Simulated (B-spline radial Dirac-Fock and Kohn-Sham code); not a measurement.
The computed values come from an atomic code on a B-spline grid: Dirac-Fock ΔSCF + Breit + QED. Free atoms and ions in their tabulated ground configurations, energies from the vacuum level.

Question: Order these levels by binding energy, lowest first.
A. Lu²⁺ 3p1/2
B. I⁶⁺ 2p1/2
C. Hg⁺ 3d3/2
D. Lr³⁺ 4s
E. Pb⁴⁺ 3p3/2
F. Mo⁴⁺ 2p3/2

Answer: D (2217.2 eV), A (2293.7 eV), C (2403.4 eV), F (2583.7 eV), E (3122.3 eV), B (4941.5 eV).
